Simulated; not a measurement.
Values are calculated unless marked as measured or tabulated.
Species: Og. Configuration: [Rn] 5f14 6d10 7s2 7p6 (a chosen configuration; the ground configuration is not known). Level of theory: Dirac Kohn-Sham, exchange-only LDA, spin-unpolarised, spherical densities, point nucleus (a radial shooting solver on a logarithmic mesh with Libxc functionals).

Normalised radial functions P(r) = r R(r) (large component), r in bohr:

| r | 7s1/2 |
|---|---|
| 0.002478 | 0.0986 |
| 0.003413 | 0.0920 |
| 0.0047 | 0.0741 |
| 0.006421 | 0.0425 |
| 0.008842 | -0.0055 |
| 0.01218 | -0.0641 |
| 0.01677 | -0.1168 |
| 0.02309 | -0.1334 |
| 0.0318 | -0.0798 |
| 0.0438 | 0.0468 |
| 0.06031 | 0.1705 |
| 0.08306 | 0.1467 |
| 0.1144 | -0.0754 |
| 0.1575 | -0.2507 |
| 0.2169 | -0.0468 |
| 0.2987 | 0.3132 |
| 0.4114 | 0.1581 |
| 0.5665 | -0.3898 |
| 0.7802 | -0.3696 |
| 1.066 | 0.3331 |
| 1.468 | 0.8769 |
| 2.021 | 0.7693 |
| 2.784 | 0.3736 |
| 3.834 | 0.1047 |
| 5.279 | 0.0156 |
| 7.27 | 0.0010 |
| 10.01 | 0.0000 |

7s1/2: eigenvalue -26.727 eV, 6 radial nodes at r = 0.00856, 0.0394, 0.104, 0.225, 0.451, 0.934 bohr, <r> = 1.79 bohr, 90 % of the charge inside 2.56 bohr.

The calculation behind this took 0.31 s of wall time on one thread (processor not recorded).
